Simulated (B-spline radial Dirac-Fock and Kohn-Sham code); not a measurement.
The computed values come from a radial finite-basis atomic code: Dirac-Fock densities.

Question: This computed X-ray form factor belongs to an atom or ion in its tabulated ground configuration. Which?

```tsv
sin θ/λ (Å⁻¹)	f₀
0.08	20.953
0.12	20.894
0.4	19.865
0.6	18.572
0.9	16.105
1.34	12.302
2	8.163
2.44	6.650
4.44	3.720
```

Answer: Cs³⁴⁺, with 21 electrons in [Ar] 3d3. f₀ tends to the number of electrons as s goes to zero, which the first rows give only roughly, and the rate of fall reflects the nuclear charge, 55.

Question: This computed X-ray form factor belongs to an atom or ion in its tabulated ground configuration. Which?

```
sin θ/λ (Å⁻¹)      f₀
         0.15  61.610
         0.23  57.673
         0.36  50.117
         0.68  34.278
         0.84  28.741
         1.05  23.360
         1.61  16.071
         3.82   5.877
         4.74   4.722
```

Answer: Hf⁷⁺, with 65 electrons in [Kr] 4d10 4f13 5s2 5p4. f₀ tends to the number of electrons as s goes to zero, which the first rows give only roughly, and the rate of fall reflects the nuclear charge, 72.

Question: This computed X-ray form factor belongs to an atom or ion in its tabulated ground configuration. Which?

```
sin θ/λ (Å⁻¹)      f₀
         0.15  68.561
          0.2  67.482
         0.35  62.832
          0.5  56.846
          0.9  40.957
            1  37.720
          1.6  24.161
          1.8  21.219
            2  18.878
```

Answer: Cm²⁶⁺, with 70 electrons in [Xe] 4f14 5d2. f₀ tends to the number of electrons as s goes to zero, which the first rows give only roughly, and the rate of fall reflects the nuclear charge, 96.
